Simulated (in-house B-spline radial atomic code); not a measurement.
A run on an ion of nuclear charge 65 with 65.7 electrons that did not converge. Method: scalar-relativistic (X2C) B97-1, spin-polarised, spherical fractional occupations, Fermi nucleus of rms radius 5.06 fm; computed with a B-spline radial code for spherical atoms.

Command:
```bash
python run_scf.py task.json out
```
Settings (nuclear radius in fm, mass in u):
```
Z                65
configuration    [Xe] 4f9.7 6s2
hamiltonian      x2c
method           b97_1
spin_polarised   True
nucleus          fermi
rms_radius       5.06
atomic_mass      158.92535
speed_of_light   137.035999084
```

First and last ten iterations of the last attempt (damped for 15 steps, keeping 80 % of the old Fock matrix, then DIIS):
```
 iter        energy (Eh)    residual
    1      -11663.790672    7.04e-01
    2      -11663.184574    1.31e+00
    3      -11685.368182    8.30e-01
    4      -11697.340504    4.99e-01
    5      -11703.331502    3.11e-01
    6      -11706.080269    2.04e-01
    7      -11707.238178    1.24e-01
    8      -11707.704400    7.62e-02
    9      -11707.904116    5.47e-02
   10      -11708.006605    3.99e-02
  111      -11707.896622    5.55e-02
  112      -11706.218637    1.35e-01
  113      -11706.204446    1.35e-01
  114      -11706.195703    1.35e-01
  115      -11706.224839    1.34e-01
  116      -11706.213860    1.35e-01
  117      -11706.197494    1.36e-01
  118      -11706.179487    1.36e-01
  119      -11706.188784    1.35e-01
  120      -11706.279809    1.32e-01
 not converged after 120 iterations
```

The smallest residual met was 3.8e-02; the threshold is about 6e-07. No energy from this run should be used. The likely cause: this method binds the added charge weakly or not at all at the basis-set limit, so charge moves back and forth between the atom and the box. Time taken, with all properties: 8.4 s on 1 thread of Arm Neoverse N1, on a shared host.
